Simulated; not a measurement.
Coulomb parameter of the 4f shell of the praseodymium ion Pr2+ in the model configuration [Xe] 4f2 6p1, as a second difference U = [E(n + 0.5) + E(n - 0.5) - 2 E(n)] / (0.5)^2 with all orbitals relaxed. "Bare": the charge of the atom changes with n. "Screened": the 6p shell takes up the change at fixed total charge, which measures U(4f,4f) + U(6p,6p) - 2 U(4f,6p). Calculated with a radial shooting solver on a logarithmic mesh with Libxc functionals: Dirac Kohn-Sham, PBE, spin-unpolarised, spherical densities, finite nucleus; open shells are shared between the two j in proportion to 2j + 1; Fermi nuclear charge, rms radius 4.8919 fm. Estimate both.

Answer. U(bare) = 16.351 eV, U(screened by 6p) = 7.874 eV.

Run times: 5 timed runs behind this needed 0.17 s of wall time each, on one thread (processor not recorded).
